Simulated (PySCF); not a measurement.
Unrelated species, one level of theory. Level of theory: TDDFT CAM-B3LYP/def2-SVPD, vertical, gas phase, core orbitals frozen in the response in PySCF 2.14.0, density-fitted response routines. Geometries: GFN2-xTB; one conformer of each isolated species. Triplets are in the Tamm–Dancoff approximation. 'Strongest' means the level of largest summed f among the lowest 8 singlets; it needn't be the same kind of state in each.

Problem. Rank by computed HOMO energy, lowest first.
A. `[SiH3]NC1=CC=CC=C1`
B. `[SiH3]CC1=CC=C[SiH2]1`
C. `O=C1OCCO1`
D. `C=C[SiH2][Si@@H]([SiH3])Cl`
E. `F[C@@H]1C[C@H]1OC(F)(F)F`
F. `N#CCC#N`
G. `Cc1cncn1[SiH3]`
H. `C(C#N)(=C)[C@@H]1[SiH2][C@@H]1C`

Solution. F (-11.62 eV), C (-10.27 eV), E (-10.15 eV), D (-9.21 eV), H (-8.07 eV), G (-7.72 eV), B (-7.45 eV), A (-7.19 eV).

| SMILES | HOMO (eV) | f (S1) | strongest (eV) | LUMO (eV) | α (au) | S1 mainly |
| --- | --- | --- | --- | --- | --- | --- |
| N#CCC#N | -11.62 | 0.001 | 9.19 | 0.41 | 40.7 | H→L+1 (47%) |
| O=C1OCCO1 | -10.27 | 0.000 | 9.11 | 0.78 | 43.7 | H→L+3 (56%) |
| F[C@@H]1C[C@H]1OC(F)(F)F | -10.15 | 0.003 | 9.59 | 1.36 | 53.2 | H→L+1 (84%) |
| C=C[SiH2][Si@@H]([SiH3])Cl | -9.21 | 0.010 | 7.16 | 0.04 | 122.2 | H→L (88%) |
| C=C(C#N)[C@@H]1[SiH2][C@@H]1C | -8.07 | 0.218 | 5.15 | -0.23 | 102.2 | H→L (96%) |
| Cc1cncn1[SiH3] | -7.72 | 0.000 | 6.32 | 0.84 | 82.5 | H→L (95%) |
| [SiH3]CC1=CC=C[SiH2]1 | -7.45 | 0.116 | 4.08 | -0.30 | 109.4 | H→L (98%) |
| [SiH3]Nc1ccccc1 | -7.19 | 0.037 | 6.81 | 0.91 | 103.5 | H→L (86%) |

H and L stand for HOMO and LUMO.

- `N#CCC#N`: Löwdin shares by element: HOMO nitrogen 48%, carbon 35% or more (atoms not listed hold the other 18%); LUMO carbon 61%, hydrogen 14% or more (atoms not listed hold the other 25%).
- `O=C1OCCO1`: Löwdin shares by element: HOMO oxygen 86%, carbon 10% or more; LUMO carbon 55%, hydrogen 7% or more (atoms not listed hold the other 37%).
- `F[C@@H]1C[C@H]1OC(F)(F)F`: Löwdin shares by element: HOMO carbon 44% or more, fluorine 18% or more, oxygen 17% (atoms not listed hold the other 21%); LUMO carbon 38% or more, oxygen 9% (atoms not listed hold the other 53%).
- `C=C[SiH2][Si@@H]([SiH3])Cl`: Löwdin shares by element: HOMO silicon 54%, chlorine 26% (atoms not listed hold the other 20%); LUMO silicon 58%, chlorine 13% (atoms not listed hold the other 29%).
- `C=C(C#N)[C@@H]1[SiH2][C@@H]1C`: Löwdin shares by element: HOMO carbon 49% or more, silicon 22% (atoms not listed hold the other 30%); LUMO carbon 61% or more, nitrogen 12% (atoms not listed hold the other 26%).
- `Cc1cncn1[SiH3]`: Löwdin shares by element: HOMO carbon 70% or more, nitrogen 10% or more (atoms not listed hold the other 20%); LUMO silicon 37%, hydrogen 18% or more, carbon 8% or more (atoms not listed hold the other 37%).
- `[SiH3]CC1=CC=C[SiH2]1`: Löwdin shares by element: HOMO carbon 77% or more (atoms not listed hold the other 23%); LUMO carbon 69% or more (atoms not listed hold the other 31%).
- `[SiH3]Nc1ccccc1`: Löwdin shares by element: HOMO carbon 41% or more, nitrogen 26% (atoms not listed hold the other 34%); LUMO carbon 69% or more (atoms not listed hold the other 31%).

Run times: 8 timed runs behind this (TDDFT CAM-B3LYP/def2-SVPD; inputs of 7 to 17 atoms) needed 5.1 s to 2.2 min of wall time each (median 46 s), on one thread of various AMD EPYC and Arm Neoverse processors (where recorded). Some hosts were shared with other jobs.
